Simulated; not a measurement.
Polarisabilities and homonuclear dispersion coefficients (atomic units). Level of theory: scalar-relativistic Kohn-Sham, exchange-only LDA, spin-polarised, spherical densities, finite nucleus; open shells are filled with parallel spins first (spin-orbit coupling, left out, can overturn this in heavy ions); Fermi nuclear charge, rms radius of each element as measured or else 0.836 A^(1/3) + 0.57 fm (a radial shooting solver on a logarithmic mesh with Libxc functionals). Response by self-consistent Sternheimer equations with the Hartree and adiabatic exchange-only LDA kernel, the relativistic mass of each level held fixed and spin-orbit coupling left out. For heavy and open-shell atoms this level of theory can miss by tens of per cent. "Uncoupled" leaves out the induced potential. Quadrupole and octupole values are given only where no p, d or f shell is open.

species      configuration  alpha1 (bohr^3)  alpha1, uncoupled     C6  recommended alpha1
Tc2+              [Kr] 4d5            9.913              14.19  53.99                   -
Cl            [Ne] 3s2 3p5            17.05              25.64  110.3        14.6 +/- 0.1
Sn+      [Kr] 4d10 5s2 5p1            27.70              46.64  214.8                   -
Kr3+     [Ar] 3d10 4s2 4p3            5.471              8.697  21.79                   -
Hs       [Rn] 5f14 6d6 7s2            50.51              108.4  634.2            36 +/- 4
O+            [He] 2s2 2p3            2.780              3.507  5.532                   -

Recommended values: Schwerdtfeger and Nagle, table of static dipole polarisabilities (2023 update), measured or computed.

Timing: 6 timed runs behind this took 0.31 to 4.2 s of wall time each (median 1.5 s), on one thread (processor not recorded).
